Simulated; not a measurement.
Values are calculated unless marked as measured or tabulated.
Ho9+, configuration [Kr] 4d10 4f9 5s2 5p1.

Code: a radial shooting solver on a logarithmic mesh with Libxc functionals. Model: scalar-relativistic Kohn-Sham, PBE, spin-polarised, spherical densities, finite nucleus; open shells are filled with parallel spins first (spin-orbit coupling, left out, can overturn this in heavy ions); Fermi nuclear charge, rms radius 5.2022 fm.

Energy parts (hartree):
part                       energy
total                 -12591.9507
kinetic                13617.4046
electron-nucleus      -30536.7748
Hartree                 4592.7494
exchange-correlation    -265.3299

Orbitals (lengths in bohr, moments of r in powers of bohr; <r^-3> diverges for s and p1/2; r(90%) holds 90 % of the orbital's charge):
| orbital | occ. | eigenvalue (hartree) | <r^-3> | <r> | <r^2> | r(90%) |
|---|---|---|---|---|---|---|
| 1s up | 1 | -2044.755 | - | 0.02074 | 0.0005883 | 0.0376 |
| 1s down | 1 | -2044.752 | - | 0.02074 | 0.0005882 | 0.0376 |
| 2s up | 1 | -346.6598 | - | 0.08810 | 0.009169 | 0.136 |
| 2s down | 1 | -346.6560 | - | 0.08809 | 0.009169 | 0.136 |
| 2p up | 3 | -307.7848 | 13550 | 0.07806 | 0.007440 | 0.127 |
| 2p down | 3 | -307.7803 | 13550 | 0.07806 | 0.007440 | 0.127 |
| 3s up | 1 | -81.75818 | - | 0.2299 | 0.06040 | 0.337 |
| 3s down | 1 | -81.66708 | - | 0.2297 | 0.06031 | 0.337 |
| 3p up | 3 | -69.87362 | 2899 | 0.2289 | 0.06073 | 0.342 |
| 3p down | 3 | -69.78234 | 2905 | 0.2287 | 0.06063 | 0.342 |
| 3d up | 5 | -54.77725 | 386.5 | 0.2079 | 0.05075 | 0.323 |
| 3d down | 5 | -54.70702 | 387.3 | 0.2077 | 0.05063 | 0.323 |
| 4s up | 1 | -20.60928 | - | 0.5175 | 0.3021 | 0.743 |
| 4s down | 1 | -20.41631 | - | 0.5176 | 0.3022 | 0.743 |
| 4p up | 3 | -16.68384 | 658.0 | 0.5476 | 0.3409 | 0.796 |
| 4p down | 3 | -16.49343 | 656.5 | 0.5477 | 0.3410 | 0.796 |
| 4d up | 5 | -11.37161 | 74.35 | 0.5893 | 0.4017 | 0.883 |
| 4d down | 5 | -11.18188 | 74.14 | 0.5896 | 0.4021 | 0.883 |
| 5s up | 1 | -6.75677 | - | 1.147 | 1.465 | 1.62 |
| 5s down | 1 | -6.59881 | - | 1.155 | 1.486 | 1.63 |
| 5p up | 1 | -5.62806 | 129.6 | 1.265 | 1.785 | 1.79 |
| 4f up | 7 | -5.49936 | 11.90 | 0.6945 | 0.5874 | 1.13 |
| 5p down | 0 | -5.48566 | 125.9 | 1.277 | 1.820 | 1.81 |
| 4f down | 2 | -5.30775 | 11.83 | 0.6988 | 0.5964 | 1.14 |

The highest occupied level is 4f down at -144.43 eV. The configuration is held as typed, so some empty levels lie below it. Spin moment in Bohr magnetons: 6. The electron density at the nucleus is 8.476e+05 e/bohr^3 (large components only). The density falls to 0.001 e/bohr^3 at r = 2.43 bohr. The spin density at the nucleus is -4.74 e/bohr^3 (1s -0.86, 2s -0.91, 3s -17.08, 4s 4.92, 5s 9.19).

Timing: the calculation behind this took 0.33 s (wall time) on one thread (processor not recorded).
